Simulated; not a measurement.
# Nudged elastic band run: AlBH4O2

Input:

```yaml
crystal:
  periodic: [false, false, false]
  atoms:
    - { symbol: B, position_ang: [-0.392497, 1.779494, -0.15] }
    - { symbol: O, position_ang: [0.079975, 0.531112, -0.114617] }
    - { symbol: Al, position_ang: [0.722773, -1.04727, -0.10942] }
    - { symbol: O, position_ang: [-0.190539, -2.346015, 0.469996] }
    - { symbol: H, position_ang: [-0.976201, 2.175396, -1.141918] }
    - { symbol: H, position_ang: [-0.239959, 2.509466, 0.811743] }
    - { symbol: H, position_ang: [2.170596, -1.308424, -0.640755] }
    - { symbol: H, position_ang: [-1.081949, -2.35076, 0.81927] }
basis:
  gaussian: { orbitals: def2-SVP }
hamiltonian:
  xc: pbe0
neb:
  order_check: false
  images: 5
  f_tol: 0.05
  max_iterations: 60
  initial_path: idpp
  final_atoms:
    - { symbol: B, position_ang: [-0.39271985, 1.77954612, -0.14974961] }
    - { symbol: O, position_ang: [0.08004781, 0.53106679, -0.1226379] }
    - { symbol: Al, position_ang: [0.72197211, -1.04786223, -0.11326131] }
    - { symbol: O, position_ang: [-0.18947602, -2.34505402, 0.47234804] }
    - { symbol: H, position_ang: [-0.22158541, 2.50968411, 0.80864257] }
    - { symbol: H, position_ang: [-0.9948985, 2.1746415, -1.13069599] }
    - { symbol: H, position_ang: [2.16723179, -1.3121526, -0.64862546] }
    - { symbol: H, position_ang: [-1.07837294, -2.34687066, 0.82827866] }
```

Command:

```bash
$ dft run input.yaml --threads 1 --pin off --max-ram 2048MiB --backend cpu --events-out ev --progress --plain --runs-dir out
```

Output, in part (warnings, iteration lines, the closing report on the highest movable image, with atoms numbered from 0):

```
NEB end point (image 0): max|allowed force component| = 6.268e-3 eV/Å (the criterion of neb.relax_end_points is 1.000e-2)
NEB end point (image 6): max|allowed force component| = 1.091e-2 eV/Å (the criterion of neb.relax_end_points is 1.000e-2)
NEB iter   1: max|band force component| = 1.083e0 eV/Å  barrier→ = 0.1586 eV  barrier← = 0.1586 eV  Δτ_max = 0.0731 Å  (170 SCF iters)
NEB iter   2: max|band force component| = 4.659e-1 eV/Å  barrier→ = 0.0917 eV  barrier← = 0.0917 eV  CI = image 3  Δτ_max = 0.1637 Å  (146 SCF iters)
NEB iter   3: max|band force component| = 1.400e0 eV/Å  barrier→ = 0.1528 eV  barrier← = 0.1528 eV  CI = image 1  Δτ_max = 0.0790 Å  (145 SCF iters)
NEB iter   4: max|band force component| = 5.876e-1 eV/Å  barrier→ = 0.0822 eV  barrier← = 0.0822 eV  CI = image 3  Δτ_max = 0.0524 Å  (143 SCF iters)
NEB iter   5: max|band force component| = 7.021e-2 eV/Å  barrier→ = 0.0821 eV  barrier← = 0.0821 eV  CI = image 3  Δτ_max = 0.0044 Å  (130 SCF iters)
NEB iter   6: max|band force component| = 4.203e-2 eV/Å  barrier→ = 0.0820 eV  barrier← = 0.0820 eV  CI = image 3  Δτ_max = 0.0000 Å  (231 SCF iters)
Total energy: -11421.45742780 eV, -419.7308187299 hartree
Atom 0 at    -0.620260     1.696742    -0.344802 Å, force    -0.000444    -0.006146     0.008947 eV/Å
Atom 1 at    -0.103261     0.470045    -0.212518 Å, force    -0.009175    -0.001888     0.013737 eV/Å
Atom 2 at     0.635740    -1.068094    -0.227343 Å, force     0.003532     0.003967    -0.008243 eV/Å
Atom 3 at     0.439467    -2.122105     1.079396 Å, force     0.002384    -0.013060     0.006438 eV/Å
Atom 4 at    -0.393204     2.348967    -1.347453 Å, force     0.001437     0.007433    -0.008824 eV/Å
Atom 5 at    -1.317727     2.154229     0.543335 Å, force     0.004242    -0.000339    -0.007911 eV/Å
Atom 6 at     1.509460    -1.553219    -1.432601 Å, force    -0.001123     0.002762    -0.000330 eV/Å
Atom 7 at    -0.058017    -1.983566     1.886285 Å, force    -0.000853     0.007271    -0.003813 eV/Å
Dipole moment:    -0.044067    -0.114825     0.184637 e Å
```

It converged. A vibrational analysis at the climbing image gives 2 clearly imaginary modes (149i, 45i cm⁻¹): a point of higher order, so a lower path passes nearby.

Final band:

```tsv
image	path coordinate (Å)	energy (eV)
0	0.00	0.000
1	0.68	0.021
2	1.37	0.062
3	2.05	0.082
4	2.73	0.061
5	3.42	0.020
6	4.11	0.000
```

Run time: 89 s on 1 thread of Arm Neoverse V1, on a shared host, peak memory 0.15 GiB.
